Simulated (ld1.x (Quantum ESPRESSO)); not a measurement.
## Building the ultrasoft potential for dysprosium (Dy) (BP86, scalar-relativistic).

* Element: Dy
* Generator: ld1.x (Quantum ESPRESSO) 7.5
* Type: ultrasoft
* Functional: BP86
* Relativity: scalar-relativistic
* Frozen core: [Kr] 4d10
* Valence charge: 20
* Reference configuration: 4f10 5s2 5p6 5d0.5 6s1.5 6p0
* Partial waves: 5s (bound): rcut 2.00, rcutus 2.20 bohr; 6s (bound): rcut 2.00, rcutus 2.20 bohr; 5p (bound): rcut 2.05, rcutus 2.30 bohr; 6p (bound, empty): rcut 2.05, rcutus 2.30 bohr; 5d (bound): rcut 2.15, rcutus 2.70 bohr; 5d channel at 4.5 Ry: rcut 2.15, rcutus 2.70 bohr; 4f (bound): rcut 0.85, rcutus 0.95 bohr; 4f channel at 3.55 Ry: rcut 0.85, rcutus 0.95 bohr
* Local potential: all-electron potential smoothed inside 1.20 bohr (lloc = -1)
* Core correction: none
* Augmentation charge: PSQ, radius 0.75 bohr

All-electron outer shells of the reference configuration (BP86, scalar-relativistic, ld1.x):

```
shell  level (eV)  outermost node (bohr)  outermost maximum (bohr)
   4p     -291.29                   0.28                      0.51
   4d     -152.69                   0.26                      0.53
   5s      -48.55                   0.63                      1.16
   5p      -25.00                   0.67                      1.33
   6s       -3.76                   1.58                      3.48
   4f       -2.79                      –                      0.54
   6p       -1.21                   1.93                      4.88
   5d       -1.10                   0.76                      2.17
```

**Question.** Does the generator finish with these settings?

**Answer.** Yes, a potential is produced and its reference levels are reproduced.

**Question.** What does a ghost test show?

**Answer.** Ghost state, extra bound levels that the all-electron valence spectrum of the same l lacks: s at -127.9 eV (p not tested). A true bound ghost makes a file unfit for plane-wave use.

**Question.** Is the overlap operator S = 1 + Σ q|β⟩⟨β| positive definite (Bessel basis up to 400 Ry)?

**Answer.** No: its lowest eigenvalue is -0.200, in the p channel, so the generalised eigenproblem breaks down once the basis is large enough.

Its largest configuration-test error is -42 meV (4f10 5s2 5p5 5d0 6s2 6p0). Test run stopped at test 6 of 7 (negative rho).

Its overlap operator is not positive definite in a basis up to 400 Ry (lowest eigenvalue p -0.20), so the file is unfit for use: the generalised eigenproblem breaks down once the basis is large enough, and its test numbers describe a broken file.

Run time: the run behind this took 5.4 s on one thread (processor not recorded).
